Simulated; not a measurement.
Which is lower?

The two ends of one reaction step of CH$_{5}$AlF$_{2}$O, closed shell (PBE0-D4/def2-TZVP).

A:

```
10
angstrom
Al -1.1830 0.3827 -0.2412
H -1.8425 -1.5067 0.7065
F -1.4609 -0.3715 -1.6743
F -2.4426 1.1315 0.4916
H -1.1867 -1.3739 1.0594
O 0.3627 0.6252 0.3368
C 1.6641 0.3344 -0.0887
H 2.2302 1.2620 -0.2161
H 2.1759 -0.2723 0.6650
H 1.6829 -0.2114 -1.0388
```

B:

```csv
atom,x (Å),y (Å),z (Å)
Al1,-1.5420,-0.0786,-0.1646
H2,-2.5046,-0.9060,0.7667
F3,-1.2864,-0.6598,-1.7050
F4,-1.4675,1.5783,-0.0374
H5,0.4467,-1.3815,0.5958
O6,0.2224,-0.4454,0.5696
C7,1.3404,0.3246,0.0780
H8,1.0186,1.3623,0.0973
H9,2.1910,0.1790,0.7426
H10,1.5813,0.0272,-0.9429
```

Program: an electronic-structure code. Basis: def2-TZVPP. Cores are frozen in the correlated methods. B3LYP uses VWN-RPA correlation.

**Question.** Which structure is lower at CCSD(T), and by how much? (To be estimated.)

**Answer.** By the calculation: B, by 5.8 kJ/mol (electronic energy, against the other). By their contacts, A is a complex of CH₃AlF₂O ([CH3][O][Al]([F])[F]) + H₂ and B is CH₅AlF₂O ([CH3][OH][AlH]([F])[F]).

**Question.** Do the other methods give the same order? (Judge from chemistry; the calculation decides.)

**Answer.** Computed: Not all: BLYP-D4, MP2 give the other order.

```csv
method,E(B) − E(A) (kJ/mol)
SPW92,-13.9
PBE-D4,-2.0
BLYP-D4,3.7
r2SCAN-D4,-1.8
B97M-V,-16.5
PBE0-D4,-8.4
B3LYP-D4,-2.6
r2SCAN0-D4,-6.8
BHLYP-D4,-10.3
CAM-B3LYP-D4,-8.2
wB97X-V,-9.4
wB97M-V,-8.0
B2PLYP,-1.4
PBE-QIDH,-7.5
RPA on PBE,-7.6
HF,-15.0
MP2,1.6
CCSD,-7.7
CCSD(T),-5.8
```

The T1 diagnostic stays at or below 0.012.

Labels in which every atom is bracketed show which atoms are joined, not bond orders.

For scale, one of the runs: CCSD(T)/def2-TZVPP, 236 basis functions, launched by `dft run in.yaml --threads 4 --pin off --events-out ev --progress --plain --max-ram 9574MiB`. Time: 3.5 min of wall clock on 4 CPU threads of an Arm Neoverse N1; the host was shared. Peak host memory: 4.6 GiB.
